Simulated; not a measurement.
The numbers below are computed, except where a source is named.
All-electron atom: Ba3+ in [Kr] 4d10 5s2 5p5 (the NIST ground configuration).

Level of theory: Dirac Kohn-Sham, LDA (Slater exchange, Perdew-Wang correlation), spin-unpolarised, spherical densities, finite nucleus; open shells are shared between the two j in proportion to 2j + 1; Fermi nuclear charge, rms radius 4.8378 fm (a radial shooting solver on a logarithmic mesh with Libxc functionals).

Energy parts (eV):
| part | energy |
|---|---|
| total | -221250.54 |
| kinetic | 236111.17 |
| electron-nucleus | -536876.55 |
| Hartree | 84715.18 |
| exchange-correlation | -5200.34 |

Orbitals (lengths in bohr, moments of r in powers of bohr; <r^-3> diverges for s and p1/2; r(max) is where P^2 peaks):
orbital     occ.  eigenvalue (eV)      <r>  <r^-3>   r(max)
1s1/2          2        -37212.94  0.02560       -  0.01644
2s1/2          2        -5902.806   0.1094       -  0.09311
2p1/2          2        -5564.750  0.09197       -  0.07108
2p3/2          4        -5183.510  0.09796    6289  0.07616
3s1/2          2        -1266.059   0.2920       -   0.2669
3p1/2          2        -1123.811   0.2818       -   0.2533
3p3/2          4        -1050.153   0.2938    1245   0.2644
3d3/2          4        -799.5058   0.2645   202.5   0.2131
3d5/2          6        -783.7851   0.2683   185.4   0.2163
4s1/2          2        -268.7628   0.6740       -   0.6252
4p1/2          2        -217.0167   0.6967       -   0.6370
4p3/2          4        -201.5198   0.7242   262.5   0.6614
4d3/2          4        -116.8035   0.7937   34.64   0.6904
4d5/2          6        -114.1665   0.8037   31.43   0.6986
5s1/2          2         -58.0379    1.600       -    1.455
5p1/2    1.66667         -43.9633    1.782       -    1.593
5p3/2    3.33333         -41.6089    1.852   39.84    1.658

The highest occupied level is 5p3/2 at -41.609 eV. For comparison, the ionisation energy in NIST's Atomic Spectra Database is 47.0 eV (semi-empirical). In exact Kohn-Sham theory the highest level is minus the ionisation energy, but local and semilocal functionals leave it too shallow, through self-interaction and a potential that decays too fast; potentials with the right tail come closer. Summed over all electrons, <r^2> = 38.23 bohr^2, which gives a Langevin (diamagnetic) susceptibility term of -30.3 x 10^-6 cm^3/mol. The density falls to 0.001 e/bohr^3 at r = 3.56 bohr. The electron density at the nucleus is 3.214e+05 e/bohr^3.

Beside tabulated values, note that spin-unpolarised runs miss the spin-polarisation part of the exchange energy of open shells.

Run time: the run behind this took 0.11 s (wall time) on one thread (processor not recorded).
